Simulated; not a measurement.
Excited configurations of the protactinium ion Pa+: one electron is placed in a higher orbital outside [Rn] 5f2 6d1. The ground configuration is [Rn] 5f2 7s2. Method: scalar-relativistic Kohn-Sham, BLYP, spin-polarised, spherical densities, finite nucleus; open shells are filled with parallel spins first (spin-orbit coupling, left out, can overturn this in heavy ions); Fermi nuclear charge, rms radius 5.6995 fm; computed with a radial shooting solver on a logarithmic mesh with Libxc functionals. Excitation = E - E(ground); binding = E(ion) - E, where the ion is the core of charge +2; n* = 2/sqrt(2 binding) in atomic units, and the quantum defect is n - n*.

outer orbital  excitation (eV)  binding (eV)     n*  <r> (bohr)
6f                       9.283         3.520  3.932       8.459
7s                       0.637        12.166  2.115       3.781
7p                       4.661         8.142  2.585       4.920
7d                       8.210         4.592  3.443       7.750
7f                      10.339         2.463  4.700       14.27

The Delta-SCF ionisation energy is 12.803 eV (NIST Atomic Spectra Database: 11.9 eV, semi-empirical). Self-interaction in the functional shifts the binding energies and quantum defects, so they are the method's values and not measured ones. Open shells are spherical and high-spin; term and fine-structure splittings are not resolved. Spin-orbit splitting is averaged out at the scalar-relativistic level.

Cost: 7 timed runs behind this took 0.33 to 0.66 s of wall time each (median 0.38 s), on one thread of Intel Xeon Platinum 8375C. The hosts were shared, so the times are rough.
